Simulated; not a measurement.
The numbers below are computed, except where a source is named.
K+, 18 electrons, occupied as [Ar] 4s(up 0, down 0).

Level of theory: non-relativistic Kohn-Sham, r2SCAN, spin-polarised, spherical densities, point nucleus; meta-GGA in the generalised Kohn-Sham scheme (a radial shooting solver on a logarithmic mesh with Libxc functionals).

Energy parts (hartree):
| part | energy |
|---|---|
| total | -599.73128 |
| kinetic | 599.11442 |
| electron-nucleus | -1419.00269 |
| Hartree | 253.45179 |
| exchange-correlation | -33.29480 |

Orbitals (lengths in bohr, moments of r in powers of bohr):
\begin{tabular}{lrrr}
orbital & occ. & eigenvalue (hartree) & <r> \\ \hline
1s & 2 & -129.6377 & 0.08156 \\
2s & 2 & -13.32650 & 0.3886 \\
2p & 6 & -10.65076 & 0.3508 \\
3s & 2 & -1.56173 & 1.277 \\
3p & 6 & -0.93636 & 1.425 \\
\end{tabular}

The highest occupied level is 3p at -25.480 eV. The electron density at the nucleus is 4540 e/bohr^3.

The calculation behind this took 0.13 s (wall time) on one thread (processor not recorded).
